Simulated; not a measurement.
## C3H9Ga: structure from calculated spectroscopic constants

These gas-phase data were calculated for one isomer of C3H9Ga at PBE0-D3(BJ)/pcseg-1 (harmonic, unscaled wavenumbers; equilibrium rotational constants with average atomic masses):

- rotational constants: 7.509, 2.986, 2.224 GHz
- all wavenumbers above 1500 cm⁻¹: 3169, 3144, 3137, 3122, 3084, 3054, 3047, 3041, 1943
- dipole moment: 0.54 D (PBE0/def2-TZVPD)

Candidates:

(1) `[CH3][Ga]([CH3])[CH3]`, a singlet
(2) `C[CH2][GaH][CH3]`, a singlet

Task: Assign the data to one candidate and say why.

Result: Candidate (2). The band at 1943 cm⁻¹ lies where the Ga–H stretch is expected; (1) has no mode between 1700 and 2150 cm⁻¹.

The same quantities for all candidates:

|  | rotational constants (GHz) | wavenumbers above 1500 cm⁻¹ | dipole (D) | E above the lowest, PBE0-D3(BJ)/pcseg-1 (kcal/mol) |
| --- | --- | --- | --- | --- |
| (1) | 4.904, 4.883, 2.563 | 3167, 3167, 3167, 3140, 3140, 3140, 3052, 3051, 3051 | 0.00 | 0.0 |
| (2) | 7.509, 2.986, 2.224 | 3169, 3144, 3137, 3122, 3084, 3054, 3047, 3041, 1943 | 0.54 | 9.5 |

Each candidate is one conformer. Programs: an electronic-structure code.

Time and hardware: 7 timed runs behind this (inputs of 13 atoms) took 11 s to 3.6 min of wall time each (median 47 s), on 2 threads of Arm Neoverse V1. Launch command: `dft run input.yaml --threads 2 --pin off --max-ram 4350MiB --events-out events.jsonl --progress --plain --runs-dir runs`. The hosts were shared, so the times are rough. The program was a development build.
